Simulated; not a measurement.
Reactions of AlClGeH₄ (`[Cl][AlH][GeH3]`).

Gas-phase electronic energies from the program, PBE0-D4/def2-TZVP geometries. CCSD(T)/CBS adds triple-zeta CCSD(T) − MP2 to the extrapolated MP2 energy (def2 sets, frozen cores). This one scheme is used for every species. For Ge outer-core shells are correlated without core-valence functions, which leaves a few kJ/mol of doubt a bond. Scalar relativity is left out up to krypton. One conformer a species, not always the lowest. Close contacts that the SMILES don't draw, and that count in the energies: O···B 1.68 Å in `BCO`.

| reaction | HF/CBS(def2) (kJ/mol) |
| --- | --- |
| `[Cl][AlH][GeH3]` + `[CH3][GeH]([F])[Cl]` → `[Cl][AlH][Cl]` + `[CH3][GeH]([F])[GeH3]` | -74 |
| `[Cl][AlH][GeH3]` + `C#N` → `N#[C][AlH][Cl]` + GeH₄ | -53 |
| `[Cl][AlH][GeH3]` + HCl → `[Cl][AlH][Cl]` + GeH₄ | -155 |
| `[Cl][AlH][GeH3]` + `CC1(C)CC1` → `[CH3][GeH2][AlH][Cl]` + `CC1CC1` | -16 |
| `[Cl][AlH][GeH3]` + `C=CN[SiH2]Cl` → `C=C[N]([GeH3])[SiH2]Cl` + `[AlH2][Cl]` | 23 |
| `[Cl][AlH][GeH3]` + `BOC(C)=O` → `BO[C](=O)[GeH3]` + `[CH3][AlH][Cl]` | 44 |
| `[Cl][AlH][GeH3]` + `[CH3][Ge]([OH])([OH])[SiH3]` → `[SiH3][AlH][Cl]` + `[CH3][Ge]([OH])([OH])[GeH3]` | 11 |
| `[Cl][AlH][GeH3]` + `CN[SiH2]O` → `C[N]([GeH3])[SiH2]O` + `[AlH2][Cl]` | 18 |
| `[Cl][AlH][GeH3]` + `NC#CO` → `NC#C[O][GeH3]` + `[AlH2][Cl]` | -22 |
| `[Cl][AlH][GeH3]` + `BCO` → `BC[O][AlH][Cl]` + GeH₄ | -155 |

Question: Give the CCSD(T)/CBS values in the same order. (Estimate.)

Answer: the program gave: -78, -37, -135, -16, 18, 34, 10, 21, 0, -110 kJ/mol.

Largest T1 diagnostic: 0.015, for `BO[C](=O)[GeH3]`.

Wall-clock times of runs on species here (2 to 15 atoms): PBE0-D4/def2-TZVP relaxation (26 runs), 0.65 to 92 s each on 2 to 4 threads, plus one NVIDIA H100 GPU for 5 of the runs; PBE0-D4/def2-TZVP vibrational analysis (18 runs), 1.5 s to 3.6 min each on 2 to 4 threads. They ran on various AMD EPYC, Arm Neoverse and Intel Xeon processors (where recorded). Some hosts and some GPUs were shared with other jobs. The program was a development build.
